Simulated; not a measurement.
All-electron atom: Rf III in [Rn] 5f14 6d1 7s1 (not the ground configuration). Calculated with a radial shooting solver on a logarithmic mesh with Libxc functionals: Dirac Kohn-Sham, LDA (Slater exchange, Perdew-Wang correlation), spin-unpolarised, spherical densities, point nucleus; open shells fill j = l - 1/2 first.

Unscreened Slater integrals over Kohn-Sham orbitals (hartree). Large and small components are both included. Empty in this configuration: 6d5/2.

\begin{tabular}{lr}
integral & value \\ \hline
F0(6d3/2,6d3/2) & 0.40946 \\
F2(6d3/2,6d3/2) & 0.21591 \\
F0(6d3/2,7s1/2) & 0.34811 \\
G2(6d3/2,7s1/2) & 0.13219 \\
F0(6d3/2,5f7/2) & 0.51269 \\
F2(6d3/2,5f7/2) & 0.15497 \\
G3(6d3/2,5f7/2) & 0.059684 \\
G5(6d3/2,5f7/2) & 0.045395 \\
F0(6d3/2,5f5/2) & 0.51462 \\
F2(6d3/2,5f5/2) & 0.15061 \\
G1(6d3/2,5f5/2) & 0.070090 \\
G3(6d3/2,5f5/2) & 0.055091 \\
F0(6d3/2,6d5/2) & 0.39731 \\
F2(6d3/2,6d5/2) & 0.20904 \\
G2(6d3/2,6d5/2) & 0.20835 \\
G4(6d3/2,6d5/2) & 0.13786 \\
F0(7s1/2,7s1/2) & 0.31548 \\
F0(7s1/2,5f7/2) & 0.39837 \\
G3(7s1/2,5f7/2) & 0.021546 \\
F0(7s1/2,5f5/2) & 0.39941 \\
G3(7s1/2,5f5/2) & 0.020374 \\
F0(7s1/2,6d5/2) & 0.34170 \\
G2(7s1/2,6d5/2) & 0.14209 \\
F0(5f7/2,5f7/2) & 0.95113 \\
F2(5f7/2,5f7/2) & 0.47242 \\
F4(5f7/2,5f7/2) & 0.30946 \\
F6(5f7/2,5f7/2) & 0.22773 \\
F0(5f7/2,5f5/2) & 0.96543 \\
F2(5f7/2,5f5/2) & 0.47983 \\
F4(5f7/2,5f5/2) & 0.31453 \\
G2(5f7/2,5f5/2) & 0.47881 \\
G4(5f7/2,5f5/2) & 0.31398 \\
G6(5f7/2,5f5/2) & 0.23118 \\
F0(5f7/2,6d5/2) & 0.48662 \\
F2(5f7/2,6d5/2) & 0.13805 \\
F4(5f7/2,6d5/2) & 0.068462 \\
G1(5f7/2,6d5/2) & 0.062828 \\
G3(5f7/2,6d5/2) & 0.049535 \\
G5(5f7/2,6d5/2) & 0.037956 \\
F0(5f5/2,5f5/2) & 0.98037 \\
F2(5f5/2,5f5/2) & 0.48804 \\
F4(5f5/2,5f5/2) & 0.32027 \\
F0(5f5/2,6d5/2) & 0.48826 \\
F2(5f5/2,6d5/2) & 0.13390 \\
F4(5f5/2,6d5/2) & 0.065263 \\
G1(5f5/2,6d5/2) & 0.056392 \\
G3(5f5/2,6d5/2) & 0.045524 \\
G5(5f5/2,6d5/2) & 0.035161 \\
F0(6d5/2,6d5/2) & 0.38638 \\
F2(6d5/2,6d5/2) & 0.20396 \\
F4(6d5/2,6d5/2) & 0.13489 \\
\end{tabular}

Time and hardware: the run behind this took 0.21 s on one thread of AMD EPYC 7R43. The host was shared, so the time is rough.
